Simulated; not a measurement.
Two members of one family (Series ZrF3X), computed with an electronic-structure code in the gas phase; def2 core potentials for Zr, no spin–orbit coupling. The two geometries come from different levels. Binding counts from free atoms in the multiplicity of their measured ground term, without zero-point energy. Names give formal oxidation states. The structures are stationary points that may keep the symmetry of their start.

First: Zr(NH2)F3 (singlet, charge 0, r2SCAN-D4/def2-SVP geometry).

```
atom   x (Å)   y (Å)   z (Å)
 Zr1   0.434  -0.612   0.219
  N2  -0.664   0.967  -0.399
  H3  -0.319   1.911  -0.574
  H4  -1.671   0.966  -0.568
  F5   2.254  -0.258  -0.241
  F6  -0.320  -2.188  -0.557
  F7   0.287  -0.786   2.121
```

```csv
level,HOMO (eV),LUMO (eV),gap (eV),binding per atom (eV)
B97M-V/def2-TZVP,-7.08,-1.79,5.29,4.64
B3LYP-D4/def2-TZVP,-7.96,-1.41,6.55,4.64
PBE0-D4/def2-SVP,-8.04,-0.98,7.06,4.68
PBE0-D4/def2-TZVP,-8.20,-1.14,7.07,4.60
HSE06-D4/def2-TZVP,-7.79,-1.52,6.27,4.61
```

Metal–donor distances: 1 × N 2.02 Å, 3 × F 1.91 to 1.92 Å.

Second: ZrMeF3 (singlet, charge 0, PBE0-D4/def2-SVP geometry).

```csv
atom,x (Å),y (Å),z (Å)
Zr1,-0.253,-0.718,0.726
C2,0.276,0.784,-0.792
H3,0.577,0.303,-1.740
H4,1.117,1.415,-0.451
H5,-0.579,1.450,-1.009
F6,-0.681,0.253,2.302
F7,1.284,-1.816,0.937
F8,-1.742,-1.670,0.026
```

Task: Estimate the same table for the second.

Result: 
| level | HOMO (eV) | LUMO (eV) | gap (eV) | binding per atom (eV) |
| --- | --- | --- | --- | --- |
| B97M-V/def2-TZVP | -7.39 | -1.92 | 5.47 | 4.59 |
| B3LYP-D4/def2-TZVP | -8.19 | -1.54 | 6.65 | 4.57 |
| PBE0-D4/def2-SVP | -8.38 | -1.17 | 7.20 | 4.64 |
| PBE0-D4/def2-TZVP | -8.42 | -1.27 | 7.16 | 4.56 |
| HSE06-D4/def2-TZVP | -8.02 | -1.65 | 6.37 | 4.57 |

Metal–donor distances: 1 × C 2.20 Å, 3 × F 1.90 Å.

Run times: 16 timed runs behind this (inputs of 7 to 8 atoms) took 1 to 12 s of wall time each (median 3.1 s), on 4 threads of Arm Neoverse V1 or Arm Neoverse V2. For example: PBE0-D4/def2-SVP single point (2 runs, 7 to 8 atoms), 1 to 1.1 s each; PBE0-D4/def2-TZVP single point (6 runs, 7 to 8 atoms), 1.7 to 12 s each; B97M-V/def2-TZVP single point (2 runs, 7 to 8 atoms), 6.5 s each; r2SCAN-D4/def2-SVP relaxation (7 atoms), 12 s. The times give a sense of scale, and aren't a controlled comparison. The hosts were shared, so the times are rough. The program was a development build.
